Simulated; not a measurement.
Reaction (redistribution): `[SH][Al]([Cl])[Cl]` + `OC(F)(F)[SiH3]` → `[OH][Al]([SH])[Cl]` + `FC(F)([SiH3])Cl`

Calculated with an electronic-structure code (gas phase, PBE0-D4/def2-TZVP geometries, no zero-point term in ΔE). CCSD(T)/CBS adds triple-zeta CCSD(T) − MP2 to the extrapolated MP2 energy (def2 sets, frozen cores). Functionals use def2-TZVPP. B3LYP here is the variant with VWN-RPA as its local correlation; programs differ in this. Each species was taken in one conformer, which may not be the lowest.

```tsv
level	ΔE (kJ/mol)	difference from CCSD(T)/CBS
PBE-D4	53.5	-1.9
r2SCAN-D4	56.7	1.3
PBE0-D4	61.7	6.3
B3LYP-D4	54.6	-0.8
ωB97X-V	60.9	5.5
ωB97M-V	59.1	3.7
B2PLYP	55.2	-0.2
PBE	54.2	-1.2
r2SCAN	56.9	1.5
PBE0	62.2	6.8
B3LYP	55.7	0.3
HF/def2-TZVPP	76.5	21.1
MP2/def2-TZVPP	54.2	-1.2
SCS-MP2/def2-TZVPP	54.2	-1.2
CCSD/def2-TZVPP	60.2	4.8
CCSD(T)/def2-TZVPP	57.5	2.1
HF/def2-QZVPP	74.9	19.5
MP2/def2-QZVPP	52.4	-3.0
SCS-MP2/def2-QZVPP	52.9	-2.5
HF/CBS(def2)	74.7	19.3
MP2/CBS(def2)	52.1	-3.3
CCSD/CBS(def2)	58.2	2.8
CCSD(T)/CBS	55.4	0
```

Largest T1 diagnostic among the species: 0.013.

In def2-TZVPP, CCSD(T) changes the Hartree–Fock value by −19.0 kJ/mol (the triples alone add −2.7 kJ/mol) and MP2 changes it by −22.3 kJ/mol. From PBE to PBE0 (25 % exact exchange), in def2-TZVPP and without D4, ΔE moves by +8.0 kJ/mol.

CCSD(T)/CBS has its own doubt, a few kJ/mol and more with outer-core shells, so smaller differences from it don't rank the levels.

Wall-clock times of runs on species here (5 to 9 atoms): PBE-D4/def2-TZVPP single point (4 runs), 1.2 to 2.2 s each; r2SCAN-D4/def2-TZVPP single point (4 runs), 2.6 to 4 s each; MP2/def2-QZVPP single point (4 runs), 4.8 to 19 s each; CCSD(T)/def2-TZVPP single point (4 runs), 20 s to 2 min each. They ran on 2 to 4 threads of Arm Neoverse V1 or Arm Neoverse V2 (where recorded). Some hosts were shared, so the times are rough. The program was a development build.
